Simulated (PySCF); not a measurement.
# ²⁹Si chemical shifts

[PySCF 2.14.0 with density-fitted response routines: NMR shieldings at PBE0/pcSseg-1/GIAO; geometry: PBE0-D3(BJ)/def2-SVP; gas phase; non-relativistic Hamiltonian; rapidly exchanging positions averaged; a single conformation]

Shieldings were converted by a linear fit to measured shifts: ²⁹Si: δ = 279.39 − 0.832σ (rms 9.7 ppm, 87 shifts, 23.4 ppm with the 5 outliers that the fit left out vs TMS, solution or neat liquid). A few per cent of atoms miss by over 2 rms, more outside the fitted compound classes.

Give the ²⁹Si shifts of `C[Si@H](N)O[SiH3]`, `[SiH3]/C=C\[SiH2]Cl`, `CN[SiH2]O[SiH3]`, `[SiH3]/C=C/[SiH2]Cl`, `C[SiH2][SiH3]`, `C=CC[SiH2]F`, `C=C[SiH2][SiH2]Cl`, `CO[Si@H](N)[SiH3]`, `[SiH3]C[SiH3]`, `[SiH3]/C=C(/[SiH3])Cl`.

Answers


```
                              compound                         environment  δ (ppm)
 [CH3:1][Si@H:2]([NH2:3])[O:4][SiH3:5]   Si2: silicon bonded to C, N, O, H    -27.1
 [CH3:1][Si@H:2]([NH2:3])[O:4][SiH3:5]       Si5: silicon bonded to O, 3 H    -50.7
 [SiH3:1]/[CH:2]=[CH:3]\[SiH2:4][Cl:5]   Si4: silicon bonded to C, Cl, 2 H    -33.4
 [SiH3:1]/[CH:2]=[CH:3]\[SiH2:4][Cl:5]       Si1: silicon bonded to C, 3 H    -76.1
    [CH3:1][NH:2][SiH2:3][O:4][SiH3:5]    Si3: silicon bonded to N, O, 2 H    -40.7
    [CH3:1][NH:2][SiH2:3][O:4][SiH3:5]       Si5: silicon bonded to O, 3 H    -48.2
 [SiH3:1]/[CH:2]=[CH:3]/[SiH2:4][Cl:5]   Si4: silicon bonded to C, Cl, 2 H    -27.5
 [SiH3:1]/[CH:2]=[CH:3]/[SiH2:4][Cl:5]       Si1: silicon bonded to C, 3 H    -67.1
               [CH3:1][SiH2:2][SiH3:3]   Si2: silicon bonded to C, Si, 2 H    -73.3
               [CH3:1][SiH2:2][SiH3:3]      Si3: silicon bonded to Si, 3 H   -101.6
                           C=CC[SiH2]F         silicon bonded to C, F, 2 H    -12.9
  [CH2:1]=[CH:2][SiH2:3][SiH2:4][Cl:5]  Si4: silicon bonded to Cl, Si, 2 H    -31.2
  [CH2:1]=[CH:2][SiH2:3][SiH2:4][Cl:5]   Si3: silicon bonded to C, Si, 2 H    -65.9
 [CH3:1][O:2][Si@H:3]([NH2:4])[SiH3:5]  Si3: silicon bonded to N, O, Si, H    -27.6
 [CH3:1][O:2][Si@H:3]([NH2:4])[SiH3:5]      Si5: silicon bonded to Si, 3 H   -105.5
                         [SiH3]C[SiH3]       silicon bonded to C, 3 H (×2)    -68.3
[SiH3:1]/[CH:2]=[C:3](/[SiH3:4])[Cl:5]       Si4: silicon bonded to C, 3 H    -64.3
[SiH3:1]/[CH:2]=[C:3](/[SiH3:4])[Cl:5]       Si1: silicon bonded to C, 3 H    -84.3
```

Time and hardware: 10 timed runs behind this (PBE0/pcSseg-1 NMR shielding; inputs of 11 to 14 atoms) took 6 to 24 s of wall time each (median 12 s), on one thread of various Arm Neoverse processors (where recorded). Some hosts were shared, so the times are rough.
